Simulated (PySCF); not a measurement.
Isomers of C3H4O. Isolated molecules, 0 K electronic values unless said otherwise. One relaxed conformer stands for each flexible species; it need not be the lowest. Strings in code marks are SMILES.

The four lowest singlet excitations (Tamm–Dancoff). Calculation: PySCF with PBE-D3(BJ)/def2-TZVP // M06-2X/def2-TZVP. Excitations are Tamm–Dancoff values on a coarser integration grid. The basis has no diffuse functions, so Rydberg states are missing or too high.

| state | energy (eV) | wavelength (nm) | oscillator strength |
|---|---|---|---|
| S1 | 3.86 | 321 | 0.058 |
| S2 | 4.58 | 271 | 0.000 |
| S3 | 5.05 | 246 | 0.002 |
| S4 | 5.49 | 226 | 0.000 |

### Question
Which member gives these states?
A) `CC1=CO1`
B) `OC1=CC1` (H–O–C–C torsion 180°)
C) `C#COC`
D) `C=C=CO`

### Answer
A, `CC1=CO1`
